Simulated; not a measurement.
## What each rung costs, and what it gives

The pair of CO (SMILES [C-]#[O+], atoms 1–2) and SiH₃Cl (SMILES [SiH3]Cl, atoms 3–7), both closed shells, in one local arrangement (a lower one may exist), relaxed at PBE0-D4/def2-TZVP:

| atom | x (Å) | y (Å) | z (Å) |
| --- | --- | --- | --- |
| C1 | -0.5237 | -0.2060 | -3.3866 |
| O2 | -0.3574 | -0.1473 | -2.2767 |
| Si3 | 0.1557 | 0.0621 | 1.0023 |
| Cl4 | 0.4747 | 0.1953 | 3.0288 |
| H5 | -1.0987 | 0.7792 | 0.6811 |
| H6 | 0.0445 | -1.3694 | 0.6423 |
| H7 | 1.3050 | 0.6861 | 0.3088 |

Interaction energies are counterpoise-corrected; the time is that of the whole pair.

Computed with an electronic-structure code (basis: as named in each row); correlated methods freeze the cores. B3LYP uses VWN-RPA correlation. Extrapolation: Hartree–Fock as exp(−7.88 √X), correlation as X^−2.97.

Times are rough, for one single point on 4 threads of a shared host (Intel Xeon Platinum 8488C).

The estimate by CCSD(T) at an estimated basis limit (MP2 extrapolated from triple and quadruple zeta, plus CCSD(T) − MP2 in triple zeta) is -3.8 kJ/mol.

| method | basis | time (s) | interaction energy (kJ/mol) | method less estimate |
| --- | --- | --- | --- | --- |
| HF | STO-3G | under 1 | -1.2 | 2.5 |
| PBE-D4 | STO-3G | under 1 | -2.6 | 1.2 |
| SPW92 | def2-SVP | under 1 | -5.5 | -1.8 |
| PBE-D4 | def2-SVP | under 1 | -4.0 | -0.2 |
| B3LYP-D4 | 6-31G | under 1 | -5.7 | -1.9 |
| PBE0-D4 | def2-SVP | under 1 | -4.2 | -0.4 |
| CCSD(T) | def2-SVP | 1 | -1.8 | 2.0 |
| PBE-D4 | def2-TZVPPD | 1 | -3.8 | 0.0 |
| revPBE-D4 | def2-TZVPPD | 1 | -2.4 | 1.4 |
| BLYP-D4 | def2-TZVPPD | 1 | -2.5 | 1.3 |
| PBE0-D4 | def2-TZVPPD | 2 | -3.7 | 0.1 |
| wB97M-V | def2-SVP | 2 | -4.3 | -0.5 |
| B3LYP-D4 | def2-TZVPPD | 2 | -3.3 | 0.4 |
| r2SCAN-D4 | def2-TZVPPD | 2 | -3.2 | 0.5 |
| HSE06-D4 | def2-TZVPPD | 2 | -3.7 | 0.0 |
| B2PLYP | def2-TZVPPD | 4 | -1.4 | 2.4 |
| wB97X-V | def2-TZVPPD | 4 | -3.9 | -0.1 |
| wB97M-V | def2-TZVPPD | 4 | -3.7 | 0.1 |
| B97M-V | def2-TZVPPD | 4 | -3.7 | 0.1 |
| MP2 | def2-QZVPPD | 10 | -3.3 | 0.5 |
| CCSD(T) | def2-TZVPPD | 36 | -3.3 | 0.5 |

The T1 diagnostic stays at or below 0.020.
